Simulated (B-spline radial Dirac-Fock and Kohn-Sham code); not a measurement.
## What relativity does to the binding energies of No⁵⁹⁺

System: nobelium as No⁵⁹⁺ in the configuration 1s2 2s2 2p6 3s2 3p6 3d10 4s2 4p6 4d7.

Both columns are ΔSCF binding energies of the configuration average from a radial atomic solver: non-relativistic Hartree-Fock with a point nucleus, and Dirac-Fock with a finite nucleus and the Coulomb interaction alone, averaged over the two j levels with weights 2j+1.

| shell | Hartree-Fock (eV) | Dirac-Fock (eV) | shift (eV) | shift (%) |
| --- | --- | --- | --- | --- |
| 1s | 128422.5 | 153615.3 | +25192.82 | +19.62 |
| 2s | 25590.7 | 32728.5 | +7137.81 | +27.89 |
| 2p | 24916.3 | 27434.5 | +2518.23 | +10.11 |
| 3s | 9019.9 | 10967.1 | +1947.22 | +21.59 |
| 3p | 8694.8 | 9476.4 | +781.56 | +8.99 |
| 4s | 4321.3 | 4999.5 | +678.22 | +15.69 |
| 4p | 4162.2 | 4449.9 | +287.66 | +6.91 |
| 4d | 3888.0 | 3919.7 | +31.69 | +0.81 |

Relativity binds 1s, 2s, 2p, 3s, 3p, 4s, 4p, 4d more strongly, among those listed most of all 2s in relative terms.

Values without a named source are computed, but for edge energies of neutral atoms, which are taken from tables.
